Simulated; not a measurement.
Pa V, configuration [Hg] 5f(5/2: 2, 7/2: 0) 6p(1/2: 1, 3/2: 4) (not the ground configuration). All-electron calculation, Dirac Kohn-Sham, BLYP, spin-unpolarised, spherical densities, finite nucleus; Fermi nuclear charge, rms radius 5.6995 fm. Program: a radial shooting solver on a logarithmic mesh with Libxc functionals.

Spin-orbit splittings of the eigenvalues, e(l+1/2) - e(l-1/2), with zeta = 2 splitting/(2l+1) and mean radii in bohr:

| shell | occ. | splitting (eV) | zeta (eV) | <r> j=l-1/2 | <r> j=l+1/2 |
|---|---|---|---|---|---|
| 2p | 6 | 3626 | 2417 | 0.04660 | 0.05669 |
| 3p | 6 | 832.9 | 555.3 | 0.1406 | 0.1588 |
| 3d | 10 | 170.0 | 68.01 | 0.1370 | 0.1424 |
| 4p | 6 | 215.9 | 143.9 | 0.3242 | 0.3605 |
| 4d | 10 | 39.84 | 15.94 | 0.3579 | 0.3688 |
| 4f | 14 | 10.27 | 2.934 | 0.3596 | 0.3651 |
| 5p | 6 | 50.33 | 33.55 | 0.7114 | 0.7906 |
| 5d | 10 | 7.435 | 2.974 | 0.8902 | 0.9183 |
| 5f | 2 | 0.8162 | 0.2332 | 1.404 | 1.432 |
| 6p | 5 | 8.987 | 5.991 | 1.644 | 1.838 |

Time and hardware: the calculation behind this took 0.21 s of wall time on one thread (processor not recorded).
